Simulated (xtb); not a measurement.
C6H16NSi, charge +1, singlet, geometry from GFN2-xTB (a state made from the parent by changing its charge); GFN1-xTB run with xtb.

xtb was given this input:
```
$ xtb mol.xyz --gfn 1 --chrg 1 --json

# file mol.xyz
24

C      1.85016036     0.15275445    -1.53830907
C      1.18570532    -0.66137426    -0.43372708
C      2.17912250    -1.01257269     0.66435086
N      0.00239877     0.07577336     0.07168549
Si     0.07996878     1.20466011     1.30283793
C     -1.25109522    -0.29151950    -0.62876994
C     -1.90047098    -1.46938359     0.08974404
C     -2.22240120     0.87240290    -0.75807994
H      1.14475133     0.39315141    -2.32937202
H      2.66688671    -0.41529485    -1.97393857
H      2.25047107     1.08112412    -1.13669582
H      0.80402941    -1.59490161    -0.85620360
H      1.67101491    -1.43339755     1.52932948
H      2.87244641    -1.76064114     0.28815019
H      2.76665916    -0.14945785     0.96814951
H     -1.10762842     1.94874958     1.66226122
H      1.33828527     1.41594549     1.98548576
H     -0.95651973    -0.60103741    -1.63566481
H     -1.21569363    -2.30920528     0.17205928
H     -2.21202995    -1.17696478     1.09009438
H     -2.77587919    -1.79950592    -0.46169301
H     -2.72451172     1.08418402     0.18309408
H     -2.98948585     0.61312260    -1.48352182
H     -1.71527500     1.76663014    -1.11431718
```

**Question.** What does xtb print? Leave out banner, timings and long lists.

**Answer.** 
```
   ID    Z sym.   atoms
    1    6 C      1-3, 6-8
    2    7 N      4
    3   14 Si     5
    4    1 H      9-24

           -------------------------------------------------
          |                Calculation Setup                |
           -------------------------------------------------

           -------------------------------------------------
          |                 G F N 1 - x T B                 |
           -------------------------------------------------

          ...................................................
          :                      SETUP                      :
          :.................................................:
          :  # basis functions                  70          :
          :  # atomic orbitals                  69          :
          :  # shells                           49          :
          :  # electrons                        48          :
          :  # halogen bonds                     0          :
          :  max. iterations                   250          :
          :  Hamiltonian                  GFN1-xTB          :
          :  restarted?                      false          :
          :  GBSA solvation                  false          :
          :  PC potential                    false          :
          :  electronic temp.          300.0000000     K    :
          :  accuracy                    1.0000000          :
          :  -> integral cutoff          0.2500000E+02      :
          :  -> integral neglect         0.1000000E-07      :
          :  -> SCF convergence          0.1000000E-05 Eh   :
          :  -> wf. convergence          0.2000000E-04 e    :
          :  Broyden damping             0.4000000          :
          :  net charge                          1          :
          :  unpaired electrons                  0          :
          ...................................................

 iter      E             dE          RMSdq      gap      omega  full diag
   1    -26.2070137 -0.262070E+02  0.753E+00    4.01       0.0  T
   2    -26.2738458 -0.668321E-01  0.453E+00    3.91       1.0  T
   3    -26.2718456  0.200015E-02  0.533E-01    3.43       1.0  T
   4    -26.2733578 -0.151218E-02  0.249E-01    3.89       1.0  T
   5    -26.2758042 -0.244646E-02  0.727E-02    3.63       1.0  T
   6    -26.2758686 -0.643950E-04  0.181E-02    3.66       1.1  T
   7    -26.2758714 -0.276568E-05  0.103E-02    3.68       2.0  T
   8    -26.2758760 -0.462079E-05  0.118E-03    3.67      17.3  T
   9    -26.2758761 -0.541692E-07  0.102E-04    3.67     199.5  T
  10    -26.2758761 -0.373873E-09  0.113E-05    3.67    1809.9  T

   *** convergence criteria satisfied after 10 iterations ***

         :::::::::::::::::::::::::::::::::::::::::::::::::::::
         ::                     SUMMARY                     ::
         :::::::::::::::::::::::::::::::::::::::::::::::::::::
         :: total energy             -25.942074331178 Eh    ::
         :: gradient norm              0.027773615557 Eh/a0 ::
         :: HOMO-LUMO gap              3.673798582791 eV    ::
         ::.................................................::
         :: SCC energy               -26.275876082606 Eh    ::
         :: -> electrostatic           0.094193727655 Eh    ::
         :: repulsion energy           0.345856462489 Eh    ::
         :: dispersion energy         -0.012054711061 Eh    ::
         :: halogen bond corr.         0.000000000000 Eh    ::
         :: add. restraining           0.000000000000 Eh    ::
         :: total charge               1.000000000000 e     ::
         :::::::::::::::::::::::::::::::::::::::::::::::::::::

           -------------------------------------------------
          |                Property Printout                |
           -------------------------------------------------

    * Orbital Energies and Occupations

         #    Occupation            Energy/Eh            Energy/eV
      -------------------------------------------------------------
         1        2.0000           -0.9403870             -25.5892
       ...           ...                  ...                  ...
        12        2.0000           -0.6892995             -18.7568
        13        2.0000           -0.6798600             -18.4999
        14        2.0000           -0.6722859             -18.2938
        15        2.0000           -0.6672311             -18.1563
        16        2.0000           -0.6553091             -17.8319
        17        2.0000           -0.6524323             -17.7536
        18        2.0000           -0.6487647             -17.6538
        19        2.0000           -0.6416612             -17.4605
        20        2.0000           -0.6359277             -17.3045
        21        2.0000           -0.6340660             -17.2538
        22        2.0000           -0.6254742             -17.0200
        23        2.0000           -0.6198228             -16.8662
        24        2.0000           -0.5889630             -16.0265 (HOMO)
        25                         -0.4539534             -12.3527 (LUMO)
        26                         -0.4348231             -11.8321
        27                         -0.3760783             -10.2336
        28                         -0.3289930              -8.9524
        29                         -0.3064461              -8.3388
        30                         -0.2703673              -7.3571
        31                         -0.2667284              -7.2581
        32                         -0.2649397              -7.2094
        33                         -0.2544533              -6.9240
        34                         -0.2446914              -6.6584
        35                         -0.2439771              -6.6390
       ...                                ...                  ...
        69                          1.2798565              34.8267
      -------------------------------------------------------------
                  HL-Gap            0.1350096 Eh            3.6738 eV
             Fermi-level           -0.5214582 Eh          -14.1896 eV

  Mulliken/CM5 charges         n(s)   n(p)   n(d)
     1C    -0.10353 -0.24841   1.019  3.085  0.000
     2C     0.12449  0.11060   1.042  2.834  0.000
     3C    -0.10150 -0.24593   1.018  3.083  0.000
     4N    -0.28572 -0.50694   1.457  3.828  0.000
     5Si    0.57397  0.42085   1.359  1.443  0.624
     6C     0.12483  0.11105   1.042  2.833  0.000
     7C    -0.10399 -0.24899   1.019  3.085  0.000
     8C    -0.10108 -0.24544   1.018  3.083  0.000
     9H     0.05395  0.10921   0.946  0.000  0.000
    10H     0.06555  0.11862   0.934  0.000  0.000
    11H     0.04621  0.10195   0.954  0.000  0.000
    12H     0.04980  0.12026   0.950  0.000  0.000
    13H     0.05496  0.11103   0.945  0.000  0.000
    14H     0.07227  0.12519   0.928  0.000  0.000
    15H     0.05071  0.10641   0.949  0.000  0.000
    16H     0.04293  0.13410   0.957  0.000  0.000
    17H     0.04264  0.13378   0.957  0.000  0.000
    18H     0.04961  0.11994   0.950  0.000  0.000
    19H     0.05366  0.10895   0.946  0.000  0.000
    20H     0.04639  0.10208   0.954  0.000  0.000
    21H     0.06528  0.11837   0.935  0.000  0.000
    22H     0.05101  0.10674   0.949  0.000  0.000
    23H     0.07260  0.12553   0.927  0.000  0.000
    24H     0.05496  0.11106   0.945  0.000  0.000

Wiberg/Mayer (AO) data.
largest (>0.10) Wiberg bond orders for each atom

 ---------------------------------------------------------------------------
     #   Z sym  total        # sym  WBO       # sym  WBO       # sym  WBO
 ---------------------------------------------------------------------------
     1   6 C    3.992 --     2 C    1.006     9 H    0.982    10 H    0.980
                            11 H    0.975
     2   6 C    3.931 --     1 C    1.006     3 C    1.005    12 H    0.968
                             4 N    0.867
     3   6 C    3.994 --     2 C    1.005    14 H    0.974    13 H    0.969
                            15 H    0.966
     4   7 N    3.438 --     5 Si   1.582     6 C    0.868     2 C    0.867
     5  14 Si   3.773 --     4 N    1.582    17 H    0.901    16 H    0.901
     6   6 C    3.931 --     7 C    1.006     8 C    1.005    18 H    0.968
                             4 N    0.868
     7   6 C    3.992 --     6 C    1.006    19 H    0.982    21 H    0.980
                            20 H    0.977
     8   6 C    3.994 --     6 C    1.005    23 H    0.974    24 H    0.968
                            22 H    0.965
     9   1 H    0.999 --     1 C    0.982
    10   1 H    0.997 --     1 C    0.980
    11   1 H    1.000 --     1 C    0.975
    12   1 H    1.004 --     2 C    0.968
    13   1 H    0.999 --     3 C    0.969
    14   1 H    0.997 --     3 C    0.974
    15   1 H    1.000 --     3 C    0.966
    16   1 H    0.997 --     5 Si   0.901
    17   1 H    0.997 --     5 Si   0.901
    18   1 H    1.003 --     6 C    0.968
    19   1 H    0.999 --     7 C    0.982
    20   1 H    1.000 --     7 C    0.977
    21   1 H    0.997 --     7 C    0.980
    22   1 H    1.000 --     8 C    0.965
    23   1 H    0.997 --     8 C    0.974
    24   1 H    0.998 --     8 C    0.968
 ---------------------------------------------------------------------------

Topologies differ in total number of bonds
Writing topology from bond orders to xtbtopo.mol

 dipole moment from electron density (au)
     X       Y       Z
   0.0743   1.1847   1.2735  total (Debye):    4.425

           -------------------------------------------------
          | TOTAL ENERGY              -25.942074331178 Eh   |
          | GRADIENT NORM               0.027773615557 Eh/α |
          | HOMO-LUMO GAP               3.673798582791 eV   |
           -------------------------------------------------

normal termination of xtb
```
